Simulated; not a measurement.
A set of 12 reactions (redistribution), with CCSD(T)/CBS values in kJ/mol:

| reaction | ΔE |
| --- | --- |
| `CC[N](C)[Hf]([OH])([OH])[OH]` + `O[Si](F)(F)F` → `CC[N](C)[Hf]([OH])([OH])[F]` + `O[Si](O)(F)F` | -17.8 |
| `O[Si](O)(O)[O][AlH][F]` + `O[SiH2]N[Si](O)(Cl)Cl` → `O[Si](O)(O)[O][Al]([F])[Cl]` + `O[SiH2]N[SiH](O)Cl` | -50.4 |
| `O[Si](O)(O)[O][AlH][F]` + `C[SiH2][SiH2][AlH2]` → `[F][AlH][SiH2][SiH2][AlH2]` + `CO[Si](O)(O)O` | 195.8 |
| `[F][SnH]([Cl])[O][SiH3]` + `FC(F)(F)[O][GeH3]` → `[F][SnH]([Cl])[O]C(F)(F)F` + `[SiH3][O][GeH3]` | 13.0 |
| `O[Si](O)(O)[O][AlH][F]` + `F[BH][AlH2]` → `F[BH][AlH][F]` + `O[Si](O)(O)[O][AlH2]` | -2.1 |
| `C=CC[NH][GeH3]` + `F[Si](F)(Cl)[SiH2]Cl` → `F[Si](F)(Cl)[GeH3]` + `C=CCN[SiH2]Cl` | -91.2 |
| `[F][SnH]([Cl])[O][SiH3]` + `CCS[SiH3]` → `[CH3][SnH]([F])[Cl]` + `[SiH3]OCS[SiH3]` | 93.0 |
| `O[Si](O)(O)[O][AlH][F]` + `BC(B)=C` → `B[C](=C)[AlH][F]` + `BO[Si](O)(O)O` | 42.0 |
| `C=CC[NH][GeH3]` + `C=N[SiH2]Cl` → `C=[N][GeH3]` + `C=CCN[SiH2]Cl` | -13.9 |
| `[F][SnH]([Cl])[O][SiH3]` + `[F][InH][SeH]` → `[SiH3][O][SnH2][Cl]` + `[F][In]([F])[SeH]` | 13.5 |
| `CC[N](C)[Hf]([OH])([OH])[OH]` + `[NH2][Ge]([Cl])([Cl])[Cl]` → `[NH2][Hf]([OH])([OH])[OH]` + `CC[N](C)[Ge]([Cl])([Cl])[Cl]` | -7.6 |
| `CC[N](C)[Hf]([OH])([OH])[OH]` + `O=C=[N][Ge]([Cl])([Cl])[Cl]` → `O=C=[N][Hf]([OH])([OH])[OH]` + `CC[N](C)[Ge]([Cl])([Cl])[Cl]` | -74.8 |

Program: an electronic-structure code. Geometries: PBE0-D4/def2-TZVP. ΔE: electronic, gas phase. CCSD(T)/CBS adds triple-zeta CCSD(T) − MP2 to the extrapolated MP2 energy (def2 sets, frozen cores). This one scheme is used for every species. DFT in def2-TZVPP. B3LYP here is the variant with VWN-RPA as its local correlation; programs differ in this. Elements past krypton have def2 core potentials. For Ge, Hf, In, Se, Sn outer-core shells are correlated without core-valence functions, which leaves a few kJ/mol of doubt a bond. Scalar relativity is left out up to krypton. Each species was taken in one conformer, which may not be the lowest. Close contacts that the SMILES don't draw, and that count in the energies: Al···F 1.96 Å in `[F][AlH][SiH2][SiH2][AlH2]`.

(1) Give the mean, mean absolute and largest difference (level minus CCSD(T)/CBS, kJ/mol) for: r2SCAN-D4, PBE0-D4, B2PLYP, PBE0, B3LYP, HF/def2-TZVPP, SCS-MP2/def2-TZVPP, CCSD/def2-TZVPP, CCSD(T)/def2-TZVPP, HF/def2-QZVPP, MP2/def2-QZVPP, SCS-MP2/def2-QZVPP, MP2/CBS(def2), CCSD/CBS(def2). (Best estimate.)

The largest T1 diagnostic in the set is 0.016, for `O=C=[N][Hf]([OH])([OH])[OH]` (customary mark 0.02).

CCSD(T)/CBS is a level of theory with its own doubt, and the functionals carry their triple-zeta basis error, so these figures describe this set and don't rank the functionals.

Results:

(1) The calculation gave: 
| level | mean | mean absolute | largest |
| --- | --- | --- | --- |
| r2SCAN-D4 | -1.7 | 3.8 | -7.7 |
| PBE0-D4 | -3.2 | 5.1 | -18.8 |
| B2PLYP | 0.1 | 2.5 | 8.3 |
| PBE0 | -2.8 | 4.7 | -15.9 |
| B3LYP | -1.0 | 3.2 | -9.5 |
| HF/def2-TZVPP | 1.6 | 5.8 | 22.9 |
| SCS-MP2/def2-TZVPP | 1.8 | 2.6 | 13.6 |
| CCSD/def2-TZVPP | 0.2 | 2.1 | 4.6 |
| CCSD(T)/def2-TZVPP | -0.1 | 2.0 | -4.8 |
| HF/def2-QZVPP | 2.1 | 6.0 | 24.1 |
| MP2/def2-QZVPP | 1.8 | 2.4 | 15.1 |
| SCS-MP2/def2-QZVPP | 2.1 | 2.7 | 14.6 |
| MP2/CBS(def2) | 1.7 | 2.8 | 14.9 |
| CCSD/CBS(def2) | 0.3 | 1.2 | 4.9 |

Wall times of runs on species here (5 to 19 atoms): PBE0-D4/def2-TZVPP single point (38 runs), 1.3 to 17 s each on 2 to 4 threads, plus one NVIDIA H100 GPU for 8 of the runs; r2SCAN-D4/def2-TZVPP single point (38 runs), 1.9 to 21 s each on 2 to 4 threads, plus one NVIDIA H100 GPU for 8 of the runs; CCSD(T)/def2-QZVPP single point (3 runs), 13 to 26 s each on one NVIDIA H100 GPU, with 2 threads; CCSD(T)/def2-TZVPP single point (38 runs), 3.9 s to 8.5 min each on 2 to 4 threads, plus one NVIDIA H100 GPU for 13 of the runs; PBE0-D4/def2-TZVP relaxation (38 runs), 8.5 s to 3.8 min each on 2 to 4 threads, plus one NVIDIA H100 GPU for 9 of the runs; PBE0-D4/def2-TZVP vibrational analysis (31 runs), 33 s to 6.6 min each on 2 to 4 threads, plus one NVIDIA H100 GPU for 3 of the runs. They ran on various AMD EPYC, Arm Neoverse and Intel Xeon processors (where recorded). Some hosts and some GPUs were shared with other jobs. The program was a development build.
